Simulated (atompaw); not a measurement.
**Building the PAW (atompaw) potential for No (Z = 102) (LDA (PW92), scalar-relativistic).**

The input file (atompaw 4.2.0.5):

```
No 102
LDA-PW scalarrelativistic loggrid 2001 logderivrange -7 5 301
7 7 6 5 0 0
7 0 1
7 1 0
6 2 1
0 0 0
c
c
c
c
c
v
v
c
c
c
c
v
v
c
c
c
v
c
v
3
3.00 2.35 2.10 2.55
n
n
y
0.65
n
y
2.45
n
custom polynom gramschmidtortho besselshape
bessel
1.40
1.90
2.10
2.45
3.00
3.00
1.55
1.55
PWSCFOUT
UPFDX 0.0125d0 UPFXMIN -7.d0 UPFZMESH 102.d0
END
```

Command:

```bash
atompaw < No.input > No.log
```

Output (summary file):

```
Completed calculations for No (AE)

 Exchange-correlation type: LDA, Perdew-Wang correlation

 Radial integration grid is logarithmic
 r0 =   6.8484924E-05 h =   6.9854622E-03   n =      2001 rmax =   8.0000000E+01

 Scalar relativistic calculation

 AEatom converged in  65 iterations
   nz     = 102.00
   delta  =       6.989463615571E-15

 All Electron Orbital energies:
  n  l      occupancy      energy
  1  0      2.0000000E+00 -1.1051698E+04
  2  0      2.0000000E+00 -2.1531352E+03
  3  0      2.0000000E+00 -5.6054701E+02
  4  0      2.0000000E+00 -1.5075028E+02
  5  0      2.0000000E+00 -3.4873608E+01
  6  0      2.0000000E+00 -4.7486711E+00
  7  0      1.0000000E+00 -3.4377736E-01
  2  1      6.0000000E+00 -1.7087642E+03
  3  1      6.0000000E+00 -4.4021966E+02
  4  1      6.0000000E+00 -1.1169595E+02
  5  1      6.0000000E+00 -2.2243450E+01
  6  1      6.0000000E+00 -1.9234700E+00
  7  1      0.0000000E+00 -8.7357758E-02
  3  2      1.0000000E+01 -3.5333617E+02
  4  2      1.0000000E+01 -7.8608254E+01
  5  2      1.0000000E+01 -1.0792220E+01
  6  2      1.0000000E+00 -5.5541306E-02
  4  3      1.4000000E+01 -4.5551308E+01
  5  3      1.4000000E+01 -4.5973961E-01

 Total energy
   Total                    :   -73149.49468100583181

 ---
 Completed calculations for No (SC)

 Exchange-correlation type: LDA, Perdew-Wang correlation

 Radial integration grid is logarithmic
 r0 =   6.8484924E-05 h =   6.9854622E-03   n =      2001 rmax =   8.0000000E+01

 Scalar relativistic calculation

 SCatom converged in   4 iterations
   nz     = 102.00
   delta  =       2.404183147414E-16

 Valence Electron Orbital energies:
  n  l      occupancy      energy
   6  0      2.0000000E+00 -4.7486711E+00
   7  0      1.0000000E+00 -3.4377736E-01
   6  1      6.0000000E+00 -1.9234700E+00
   7  1      0.0000000E+00 -8.7357757E-02
   6  2      1.0000000E+00 -5.5541305E-02
   5  3      1.4000000E+01 -4.5973961E-01

 Total energy
   Total                    :   -73149.49468095124757
   Valence                  :    -1463.45239198568925

 PAW parameters:
       lmax =            3
         rc =    3.0006754969627507
        irc =         1531
   rc_shape =    2.3662953656570829
    rc_vloc =    2.1013270808874398
    rc_core =    2.5552953663175311
   Vloc: truncated form - Vps(r)=A.sin(qr)/r for r<rc
   Projector type: polynomial pseudization + Gram-Schmidt ortho.
   Bessel compensation charge shape zeroed at   2.3663E+00

 Number of basis functions     8
 No.   n  nodes  l      Energy         Cp coeff         Occ
  1    6    5    0   -0.4748671E+01  0.1000000E+01  0.2000000E+01
  2    7    6    0   -0.3437774E+00  0.3796388E+00  0.1000000E+01
  3    6    4    1   -0.1923470E+01  0.1000000E+01  0.6000000E+01
  4    7    5    1   -0.8735776E-01 -0.3007916E+00  0.0000000E+00
  5    6    3    2   -0.5554131E-01  0.1000000E+01  0.1000000E+01
  6  999    4    2    0.6500000E+00  0.3552555E-01  0.0000000E+00
  7    5    1    3   -0.4597396E+00  0.1000000E+01  0.1400000E+02
  8  999    2    3    0.2450000E+01  0.3190142E+00  0.0000000E+00

 Eigenvalues of overlap operator (in the basis of projectors):
    1        8.52199859E-02
    2        6.00277797E-01
    3        8.70875442E-01
    4        1.49156711E+00
    5        4.83812993E+00
    6        9.02752529E+00
    7        2.45414528E+01
    8        2.78518953E+02

 Orbital leakage outside PAW augmentation regions
   orb  is_core?  %out_of_sphere
   1 0    T           0.00
   2 0    T           0.00
   3 0    T           0.00
   4 0    T           0.00
   5 0    T           0.00
   6 0    F           0.07
   7 0    F          66.84
   2 1    T           0.00
   3 1    T           0.00
   4 1    T          -0.00
   5 1    T           0.00
   6 1    F           1.83
   7 1    F          95.32
   3 2    T          -0.00
   4 2    T          -0.00
   5 2    T           0.00
   6 2    F          65.15
   4 3    T          -0.00
   5 3    F           0.87

 Summary of PAW energies
   Total valence energy     :  -1463.45238968273657
   Smooth energy            :    125.94821560879350
   One center               :  -1589.40060529153016
   Smooth kinetic           :     96.63242509507481
   Vloc energy              :     33.11412127134962
   Smooth exch-corr         :    -21.22148113641475
   One-center xc            :  -1088.54206481612755
```

The run took about 69 s on one core of a shared server CPU.
